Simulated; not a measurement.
Reactions of CH3ClSSn (`C[S][Sn][Cl]`).

Program: an electronic-structure code. Geometries: PBE0-D4/def2-TZVP. ΔE: electronic, gas phase. CBS: MP2 limit from def2 TZ/QZ plus the TZ coupled-cluster correction, frozen cores. This one scheme is used for every species. Elements past krypton have def2 core potentials. For Br, Ge, Sn outer-core shells are correlated without core-valence functions, which leaves a few kJ/mol of doubt a bond. Scalar relativity is left out up to krypton. Each species was taken in one conformer, which may not be the lowest.

Problem. Order these by ΔE at CCSD(T)/CBS, lowest first. (Estimate.)
A. `C[S][Sn][Cl]` + `CC(C)[O][Zn][F]` → `CC(C)[O][Sn][Cl]` + `C[S][Zn][F]`
B. `C[S][Sn][Cl]` + `[F][Ge][Br]` → `[Cl][Sn][Br]` + `C[S][Ge][F]`
C. `C[S][Sn][Cl]` + `C[O][Ge][SH]` → `C[O][Ge][S]C` + `[SH][Sn][Cl]`
D. `C[S][Sn][Cl]` + `O[SiH3]` → `[SiH3][O][Sn][Cl]` + CH₃SH
E. `C[S][Sn][Cl]` + HBr → `[Cl][Sn][Br]` + CH₃SH
F. `C[S][Sn][Cl]` + `C[O][SnH]([Cl])[O]C` → `C[O][Sn][S]C` + `C[O][SnH]([Cl])[Cl]`
G. `C[S][Sn][Cl]` + `O[SiH3]` → `C[S][Sn][O][SiH3]` + HCl
H. `C[S][Sn][Cl]` + `NC(N)O` → `COC(N)N` + `[SH][Sn][Cl]`

Solution. E (-10.6 kcal/mol), A (-6.4 kcal/mol), B (-3.1 kcal/mol), C (-0.7 kcal/mol), D (+2.0 kcal/mol), F (+4.1 kcal/mol), H (+6.8 kcal/mol), G (+11.8 kcal/mol).

Largest T1 diagnostic: 0.016, for `C[O][Sn][S]C`.

Wall times of runs on species here (2 to 13 atoms): PBE0-D4/def2-TZVP relaxation (21 runs), 0.65 to 70 s each on 2 to 4 threads, plus one NVIDIA H100 GPU for 5 of the runs; PBE0-D4/def2-TZVP vibrational analysis (14 runs), 1.5 s to 3.1 min each on 2 to 4 threads. They ran on various AMD EPYC, Arm Neoverse and Intel Xeon processors (where recorded). Some hosts and some GPUs were shared, and the program was a development build.
